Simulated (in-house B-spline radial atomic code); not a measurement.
One electron outside the [Xe] 4f14 5d10 6s2 6p6 core: Th³⁺

Computed with an all-electron radial atomic-structure program (B-spline basis), no-pair Dirac-Coulomb Hamiltonian, finite nucleus. Rungs: frozen-core Dirac-Hartree-Fock (DHF); Brueckner orbitals from the second-order correlation potential; the same with the Coulomb interaction screened by the core and the hole-particle interaction summed; Breit and QED terms from differences of relaxed Dirac-Fock atoms, where computed. Partial waves beyond l = 6 are extrapolated. The tables show a selection of states; those near core-excited levels, with erratic corrections or far from their DHF start are never shown.

The lowest nd levels tend to come out too strongly bound in this method, by some 0.05 to 0.2 eV for each d electron where measurements exist, which shifts their lines and rates.

Command:
```bash
python run_mb.py task.json out
```
Settings (nuclear radius in fm, box in bohr, cutoff in hartree):
```
basis_form          2
Z                   90
core_configuration  [Xe] 4f14 5d10 6s2 6p6
rms_radius          5.7848
mass_number         232
speed_of_light      137.036
box_radius          72.5
lmax                6
intervals           68
virtual_cutoff      16200.0
```

Run time, properties included: 7.1 min on 1 thread of Intel(R) Xeon(R) Platinum 8488C, on a shared host.

Removal energies (cm⁻¹):

| state | DHF | second order | screened | Breit + QED | final |
| --- | --- | --- | --- | --- | --- |
| 5f5/2 | 206612 | 240413 | 233689 | - | - |
| 5f7/2 | 203185 | 235422 | 229145 | - | - |
| 6d3/2 | 211800 | 225517 | 223840 | 116 | 223956 |
| 6d5/2 | 207575 | 219595 | 218426 | 168 | 218594 |
| 7s1/2 | 200271 | 211956 | 209351 | -278 | 209073 |
| 7p1/2 | 165095 | 173601 | 171998 | -176 | 171822 |
| 7p3/2 | 153572 | 160162 | 158968 | -62.5 | 158905 |
| 8s1/2 | 109200 | ? | ? | ? | ? |
| 7d3/2 | 108639 | 112602 | 112075 | 8.72 | 112084 |
| 7d5/2 | 107032 | 110781 | 110292 | 27.8 | 110320 |
| 6f5/2 | 99921 | ? | ? | ? | ? |
| 6f7/2 | 99481 | 104904 | 104100 | - | - |
| 8p1/2 | 94597 | 97887 | 97364 | -76 | 97288 |

(1) What does correlation do to 8s1/2?

(2) What does correlation do to 6f5/2?

(3) How does the lowest state compare with the NIST ionisation energy?

Electric-dipole lines from 5f5/2 (reduced matrix elements in atomic units, length form, static core polarisation, sign of DHF taken positive):

```
upper     DHF  + core polarisation  + Brueckner  λ (nm)   A (s⁻¹)
6d3/2   2.428                1.659        1.511  1027.4  1.07e+06
6d5/2  0.6391               0.4586       0.4177  662.49  2.03e+05
```

Magnetic hyperfine constants per unit nuclear g factor (MHz, nucleus as a uniformly magnetised ball; they apply to isotopes with nuclear spin):

| state | DHF | + core polarisation | + Brueckner |
| --- | --- | --- | --- |
| 7s1/2 | 33310 | 38200 | 41800 |
| 7p1/2 | 7627 | 8785 | 10150 |
| 7p3/2 | 557.9 | 859.5 | 983 |
| 8s1/2 | 12530 | 14240 | 14970 |
| 8p1/2 | 3298 | 3747 | 4102 |

(4) What is the static scalar polarisability of 5f5/2?

Answers

(1) It adds 3880 cm⁻¹ to the removal energy in second order and 3147 cm⁻¹ with screening; Breit and QED add -107 cm⁻¹, for a final 112240 cm⁻¹.

(2) It adds 5548 cm⁻¹ to the removal energy in second order and 4741 cm⁻¹ with screening, giving 104662 cm⁻¹ before Breit and QED terms, which weren't computed for this state.

(3) 5f5/2 is bound by 28.974 eV, without recoil; NIST lists 28.648 ± 0.025 eV (measured), a difference of +0.33 eV.

(4) 15.37 bohr³: 7.751 from the core and 7.622 from the valence electron, Pauli blocking included.
